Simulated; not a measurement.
Gas-phase electronic energies from the program, PBE0-D4/def2-TZVP geometries. CCSD(T)/CBS adds triple-zeta CCSD(T) − MP2 to the extrapolated MP2 energy (def2 sets, frozen cores). This one scheme is used for every species. Double bonds are as drawn, so ΔE can hold a change between cis and trans. DFT in def2-TZVPP. Each species was taken in one conformer, which may not be the lowest.

Consider the substitution at a C–Si bond: `B/C=C(\F)[SiH3]` + NH₃ → `B/C=C(/N)F` + SiH₄.

`B/C=C(\F)[SiH3]`:

Cartesian coordinates in Å:
```
B -1.450 -0.385 1.788
C -0.422 -0.560 0.662
C 0.008 0.423 -0.142
F -0.462 1.672 0.005
Si 1.266 0.280 -1.544
H -1.769 -1.327 2.451
H -1.935 0.683 2.009
H 0.024 -1.529 0.454
H 2.409 1.182 -1.258
H 1.711 -1.131 -1.612
H 0.619 0.693 -2.814
```

NH₃:

Cartesian coordinates in Å:
```
N 0.027 -0.073 0.271
H 0.923 -0.035 -0.198
H -0.548 -0.731 -0.240
H -0.402 0.839 0.167
```

`B/C=C(/N)F`:

Cartesian coordinates in Å:
```
B 0.891 0.566 1.596
C 0.639 -0.098 0.276
C -0.530 0.007 -0.405
N -0.845 -0.524 -1.597
F -1.549 0.712 0.064
H 0.049 1.236 2.120
H 1.948 0.428 2.143
H 1.390 -0.709 -0.218
H -0.206 -1.155 -2.042
H -1.788 -0.462 -1.936
```

SiH₄:

Cartesian coordinates in Å:
```
Si 0.000 0.000 0.000
H -0.384 1.130 0.883
H 1.476 -0.023 -0.160
H -0.639 0.171 -1.329
H -0.453 -1.277 0.606
```

| level | ΔE (eV) |
| --- | --- |
| PBE0-D4 | -0.28 |
| CCSD/CBS(def2) | -0.07 |

(1) What does CCSD(T)/CBS give? (An estimate is asked.)

Largest T1 diagnostic among the species: 0.013.

## Answers

(1) Computed: -0.06 eV. The listed levels differ from it by -0.22, -0.01 eV.

The D4 term adds +0.03 eV with B3LYP and +0.02 eV with PBE0; it sums over pairs of atoms, weighted by their polarisabilities, and B3LYP, whose exchange is more repulsive, gets the larger term. In def2-TZVPP, CCSD(T) changes the Hartree–Fock value by +0.14 eV (the triples alone add +0.01 eV) and MP2 changes it by +0.11 eV.

B3LYP here is the variant with VWN-RPA as its local correlation; programs differ in this.

CCSD(T)/CBS has its own doubt, a few kJ/mol and more with outer-core shells, so smaller differences from it don't rank the levels.

Wall times of runs on species here (4 to 11 atoms): PBE0-D4/def2-TZVPP single point (4 runs), 0.45 to 6.5 s each on 2 to 4 threads; PBE0-D4/def2-TZVP vibrational analysis (3 runs), 7.5 s to 5.1 min each on 2 threads; PBE0-D4/def2-TZVP relaxation (4 runs), 2 s to 1.8 min each on 2 to 4 threads; CCSD(T)/def2-TZVPP single point (4 runs), 1 s to 2.8 min each on 2 to 4 threads. They ran on AMD EPYC 7R13 or Intel Xeon Platinum 8259CL (where recorded). Some hosts were shared with other jobs. The program was a development build.
